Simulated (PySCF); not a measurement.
**Structure from NMR data**

An unknown has the formula CH₈Cl₂Si₄. Its calculated NMR data are:

¹H NMR (600 MHz, computed): δ 6.15 (m, 2H), 5.11 (m, 1H), 4.39 (m, 1H), 4.26 (m, 1H), 0.22 (d, 3H).

¹³C{¹H} NMR (computed): δ -8.3 (CH3).

- NMR shieldings at PBE0/pcSseg-1/GIAO
- coordinates at the GFN2-xTB level
- run in PySCF 2.14.0 with density-fitted response routines
- fast rotation and ring inversion assumed for equivalent nuclei, relativity neglected, no solvent, one computed conformer

References, each an isolated molecule treated in the same way: ¹H (31.72 ppm) and ¹³C (186.93 ppm) against TMS.

Deduce the structure.

## Answers


The formula gives 1 degree of unsaturation (1 ring in the answer). Carbon types of the structure: 1 × CH3, leaving 5 H on heteroatoms. δC -8.3: methyl carbon bonded to Si; an electropositive neighbour leaves it electron-rich and shielded. δH 6.15: hydrogen on a silicon bonded to Cl, 2 Si, in a 4-membered ring. δH 5.11: hydrogen on a silicon bonded to C, 2 Si, in a 4-membered ring. δH 4.39, 4.26: hydrogen on a silicon bonded to 2 Si, in a 4-membered ring. δH 0.22: hydrogen on a methyl carbon bonded to Si; an electropositive neighbour shields it, as in TMS itself.

The compound is SMILES C[Si@H]1[Si@H](Cl)[SiH2][Si@@H]1Cl.

The data come from this structure; uniqueness wasn't tested.

Shifts are as computed. Against solution values, carbons near 30 ppm lie about +3 ppm off and those near 130 ppm about +5 ppm. Of 1309 compounds with measured shifts, 239 miss one by over three times the rms of a fit or turn the order of signals round; such compounds aren't used in these exercises. Multiplicities follow the n + 1 count of equivalent neighbours, as no J values were calculated; m marks all less simple cases, F and P coupling included.

Cost: the PBE0/pcSseg-1 NMR shielding run behind this (15 atoms in its input) took 40 s on one thread of Arm Neoverse V2, with a peak memory of 0.91 GiB. The host was shared with other jobs.
